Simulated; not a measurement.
# Reading a saddle point

A first-order saddle point of Si$_{2}$NH$_{9}$O, singlet, PBE0-D4/def2-TZVP, with one imaginary mode of 967i cm⁻¹:

Si1  (-0.651, -0.391, 0.322)
N2  (0.885, -0.689, 1.360)
H3  (-1.774, 0.174, 1.117)
H4  (-1.087, -1.847, 0.275)
Si5  (-0.302, 0.160, -1.917)
H6  (0.953, 0.499, 1.311)
O7  (0.355, 1.424, 0.616)
H8  (1.627, -1.191, 0.887)
H9  (0.708, -1.132, 2.253)
H10  (-0.903, -0.821, -2.867)
H11  (1.170, 0.170, -2.159)
H12  (-0.842, 1.509, -2.227)
H13  (-0.140, 2.135, 1.028)
(Å)

Basis: def2-TZVPP and def2-QZVPP; cores frozen in the correlated methods. Extrapolation: Hartree–Fock as exp(−7.88 √X), correlation as X^−2.97.

(1) Which contacts change along the imaginary mode, and what lies on either side? (Judge from chemistry; the calculation decides.)

(2) Which side is lower, and how far does the saddle lie above each? (An estimate is asked for; the value comes from the calculation.)

The T1 diagnostic stays at or below 0.013.

## Answers

(1) By the calculation: The step is Si₂NH₇ ([NH2][SiH2][SiH3]) + H₂O → Si₂H₆O ([OH][SiH2][SiH3]) + NH₃, with the molecules in contact on both sides. Shortening one way: Si1–O7, N2–H6; lengthening the same way: Si1–N2, H6–O7.
```json
{"pair": "Si1–O7", "one side (Å)": "3.47", "saddle (Å)": "2.10", "other side (Å)": "1.67"}
{"pair": "N2–H6", "one side (Å)": "1.95", "saddle (Å)": "1.19", "other side (Å)": "1.01"}
{"pair": "Si1–N2", "one side (Å)": "1.75", "saddle (Å)": "1.88", "other side (Å)": "2.95"}
{"pair": "H6–O7", "one side (Å)": "0.97", "saddle (Å)": "1.30", "other side (Å)": "3.62"}
```

(2) By the calculation: The side with Si1–O7, N2–H6 short is lower by 8.12 kcal/mol; the saddle lies 33.91 kcal/mol above it and 25.80 kcal/mol above the other (CCSD(T) at an estimated basis limit (MP2 extrapolated from triple and quadruple zeta, plus CCSD(T) − MP2 in triple zeta); electronic energies).

The step is the kind of ligand exchange by which a precursor binds to a hydroxyl group, or is hydrolysed, in atomic layer deposition of oxides.

Labels in which every atom is bracketed show which atoms are joined, not bond orders.

For scale, one of the runs: CCSD(T)/def2-TZVPP, 272 basis functions, launched by `dft run in.yaml --threads 8 --pin off --events-out ev --progress --plain --max-ram 19148MiB`. Hardware: 8 CPU threads of an Intel Xeon 6975P-C, shared host. Wall time 24 s; peak host memory 7.6 GiB.
